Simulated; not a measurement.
The numbers below are computed, except where a source is named.
All-electron atom: Lr2+ in [Rn] 5f14 6f1 (not the ground configuration).

Code: a radial shooting solver on a logarithmic mesh with Libxc functionals. Model: scalar-relativistic Kohn-Sham, LDA (Slater exchange, Perdew-Wang correlation), spin-polarised, spherical densities, finite nucleus; open shells are filled with parallel spins first (spin-orbit coupling, left out, can overturn this in heavy ions); Fermi nuclear charge, rms radius 5.95 fm (estimated from 0.836 A^(1/3) + 0.57 fm).

Energy parts (hartree):
| part | energy |
|---|---|
| total | -37472.9535 |
| kinetic | 46562.2671 |
| electron-nucleus | -97111.4607 |
| Hartree | 13640.0717 |
| exchange-correlation | -563.8316 |

Orbitals (lengths in bohr, moments of r in powers of bohr; <r^-3> diverges for s and p1/2):
orbital,occ.,eigenvalue (hartree),<r^-3>,<1/r>,<r^2>
1s up,1,-5646.848,-,152.9,0.0001871
1s down,1,-5646.848,-,152.9,0.0001871
2s up,1,-1105.563,-,36.12,0.002751
2s down,1,-1105.563,-,36.12,0.002751
2p up,3,-876.3213,78050,27.98,0.002642
2p down,3,-876.3213,78050,27.98,0.002642
3s up,1,-289.3684,-,13.13,0.01770
3s down,1,-289.3684,-,13.13,0.01770
3p up,3,-227.3045,19810,10.89,0.02001
3p down,3,-227.3044,19810,10.89,0.02001
3d up,5,-182.5839,1955,9.951,0.01686
3d down,5,-182.5839,1955,9.951,0.01686
4s up,1,-78.87389,-,5.760,0.07986
4s down,1,-78.87387,-,5.760,0.07986
4p up,3,-58.70038,5524,4.886,0.09671
4p down,3,-58.70036,5524,4.886,0.09671
4d up,5,-41.66796,507.5,4.400,0.1043
4d down,5,-41.66794,507.5,4.400,0.1043
4f up,7,-24.76570,117.9,4.059,0.09727
4f down,7,-24.76566,117.9,4.059,0.09727
5s up,1,-19.04959,-,2.691,0.3200
5s down,1,-19.04948,-,2.691,0.3200
5p up,3,-12.49334,1472,2.263,0.4180
5p down,3,-12.49322,1472,2.263,0.4180
5d up,5,-6.56711,114.4,1.905,0.5597
5d down,5,-6.56699,114.4,1.905,0.5597
5f up,7,-1.19518,14.85,1.351,1.172
5f down,7,-1.19495,14.86,1.352,1.170
6s up,1,-3.36689,-,1.139,1.531
6s down,1,-3.36680,-,1.139,1.531
6p up,3,-1.85464,223.2,0.8688,2.486
6p down,3,-1.85393,223.5,0.8694,2.481
6d up,0,-0.69888,7.907,0.5451,6.149
6d down,0,-0.69219,8.120,0.5512,5.975
6f up,1,-0.23649,0.1702,0.2066,35.98
6f down,0,-0.21330,0.1648,0.2015,38.86
7s up,0,-0.77678,-,0.4351,9.372
7s down,0,-0.76361,-,0.4409,9.148

The highest occupied level is 6f up at -6.435 eV. The configuration is held as typed, so some empty levels lie below it. The spin density at the nucleus is -0.6586 e/bohr^3 (1s 0.0127, 2s -0.0170, 3s -0.0500, 4s 0.0306, 5s -0.1001, 6s -0.5347). Summed over all electrons, <r^2> = 82.57 bohr^2, which gives a Langevin (diamagnetic) susceptibility term of -65.4 x 10^-6 cm^3/mol.

The run behind this took 0.28 s on one thread (processor not recorded).
